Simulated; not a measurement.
input.yaml

```yaml
crystal:
  periodic: [false, false, false]
  atoms:
    - { symbol: B, position_ang: [-0.150857, -0.378585, -0.029237] }
    - { symbol: O, position_ang: [-0.453897, 0.21201, 1.148094] }
    - { symbol: H, position_ang: [-1.113, -0.268641, 1.69187] }
    - { symbol: H, position_ang: [0.651885, 0.149486, -0.769137] }
    - { symbol: F, position_ang: [-0.737597, -1.516888, -0.343665] }
    - { symbol: Br, position_ang: [0.76029, 3.090862, 1.801397] }
    - { symbol: H, position_ang: [0.178875, 1.767457, 1.575479] }
basis:
  gaussian: { orbitals: def2-SVP }
hamiltonian:
  xc: lda
neb:
  order_check: false
  images: 7
  f_tol: 0.03
  max_iterations: 60
  final_atoms:
    - { symbol: B, position_ang: [0.07646775, 0.3768582, 0.09702244] }
    - { symbol: O, position_ang: [-0.04823984, -0.02926256, 1.66018772] }
    - { symbol: H, position_ang: [-0.95047192, -0.42603423, 1.72602965] }
    - { symbol: H, position_ang: [1.10013691, -0.10190556, -0.35672114] }
    - { symbol: F, position_ang: [-1.10136951, -0.04712786, -0.4179715] }
    - { symbol: Br, position_ang: [0.16505066, 2.38740397, 0.32234153] }
    - { symbol: H, position_ang: [-0.10587506, 0.89576903, 2.0439123] }
  initial_path:
    images:
      - { positions_ang: [[-0.150857, -0.378585, -0.029237], [-0.453897, 0.21201, 1.148094], [-1.113, -0.268641, 1.69187], [0.651885, 0.149486, -0.769137], [-0.737597, -1.516888, -0.343665], [0.76029, 3.090862, 1.801397], [0.178875, 1.767457, 1.575479]] }
      - { positions_ang: [[-0.09892021, -0.29549899, -0.01130671], [-0.35612197, 0.17792643, 1.30961358], [-1.0817192, -0.25207218, 1.79115645], [0.77023825, 0.09612559, -0.69712911], [-0.81282114, -1.16717329, -0.43037252], [0.58802539, 2.87301148, 1.50784118], [0.12701788, 1.62338196, 1.60499813]] }
      - { positions_ang: [[-0.04698342, -0.21241298, 0.00662359], [-0.25834694, 0.14384286, 1.47113316], [-1.05043841, -0.23550337, 1.8904429], [0.88859151, 0.04276519, -0.62512122], [-0.88804528, -0.81745858, -0.51708003], [0.41576077, 2.65516096, 1.21428536], [0.07516076, 1.47930691, 1.63451725]] }
      - { positions_ang: [[0.00495337, -0.12932697, 0.02455388], [-0.1605719, 0.10975929, 1.63265274], [-1.01915761, -0.21893455, 1.98972934], [1.00694476, -0.01059522, -0.55311333], [-0.96326942, -0.46774386, -0.60378755], [0.24349616, 2.43731044, 0.92072954], [0.02330364, 1.33523187, 1.66403638]] }
      - { positions_ang: [[0.05689016, -0.04624096, 0.04248418], [-0.06279687, 0.07567572, 1.79417232], [-0.98787681, -0.20236573, 2.08901579], [1.12529802, -0.06395563, -0.48110544], [-1.03849356, -0.11802915, -0.69049507], [0.07123155, 2.21945992, 0.62717372], [-0.02855348, 1.19115683, 1.69355551]] }
      - { positions_ang: [[0.06178456, 0.05953383, 0.05611874], [-0.05915761, 0.04944115, 1.76067617], [-0.97852559, -0.25828286, 1.99826926], [1.11900774, -0.07344311, -0.45000936], [-1.05421255, -0.10030383, -0.62236418], [0.09468633, 2.26144593, 0.55096567], [-0.04788388, 1.11730988, 1.78114471]] }
      - { positions_ang: [[0.06667896, 0.16530862, 0.06975331], [-0.05551836, 0.02320658, 1.72718002], [-0.96917437, -0.31419998, 1.90752272], [1.11271747, -0.08293059, -0.41891329], [-1.06993153, -0.0825785, -0.55423329], [0.1181411, 2.30343195, 0.47475763], [-0.06721427, 1.04346293, 1.86873391]] }
      - { positions_ang: [[0.07157335, 0.27108341, 0.08338787], [-0.0518791, -0.00302799, 1.69368387], [-0.95982314, -0.37011711, 1.81677618], [1.10642719, -0.09241807, -0.38781721], [-1.08565052, -0.06485318, -0.48610239], [0.14159588, 2.34541796, 0.39854958], [-0.08654466, 0.96961598, 1.9563231]] }
      - { positions_ang: [[0.07646775, 0.3768582, 0.09702244], [-0.04823984, -0.02926256, 1.66018772], [-0.95047192, -0.42603423, 1.72602965], [1.10013691, -0.10190556, -0.35672114], [-1.10136951, -0.04712786, -0.4179715], [0.16505066, 2.38740397, 0.32234153], [-0.10587506, 0.89576903, 2.0439123]] }
```

Launched with:

```bash
$ dft run input.yaml --threads 2 --pin off --max-ram 3072MiB --backend cpu --events-out ev --progress --plain --runs-dir out
```

Hardware: 2 threads of Intel(R) Xeon(R) 6975P-C (Granite Rapids), on a shared host.

Problem. Roughly how long does this run take, and how much memory?

Solution. 53 s, with a peak of 0.14 GiB, for 17 band iterations.
